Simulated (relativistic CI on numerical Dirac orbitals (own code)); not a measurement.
Cubic crystal-field splitting of Pa⁴⁺ by operator equivalents

Problem. Pa⁴⁺ (5f) sits in a cubic field with the Wybourne parameters B⁴₀ = -9900 and B⁶₀ = -2870 cm⁻¹. Find the levels of its ground J multiplet, neglecting the mixing with the other J.

Working.
1. One f electron has the ground level ²F5/2 with g_J = 6/7 and the Stevens factor β = 2/315. Rank 6 cannot act within J = 5/2.
2. Stevens form: B₄ = β B⁴₀/8 = -7.8571 cm⁻¹, in H = B₄(O₄⁰ + 5O₄⁴).
3. The eigenvalues of O₄⁰ + 5O₄⁴ for J = 5/2 are −240 (Γ7 doublet) and +120 (Γ8 quartet): E(Γ7) = 1885.7, E(Γ8) = -942.9 cm⁻¹.
4. Order and energies above the lowest: Γ8 0.0, Γ7 2828.6 cm⁻¹. The Γ8 quartet has no single g value.

Check. Diagonalising spin-orbit coupling (free-ion gap 5501 cm⁻¹, from a Dirac-Coulomb-Breit calculation) and field together in all 14 states gives Γ8 0.0, Γ7 3401.5 cm⁻¹. The other multiplet starts at 4549 cm⁻¹; the differences from the hand values come from J mixing and grow with the ratio of the field to that gap. Here they are large, so operator equivalents within one J are not enough.
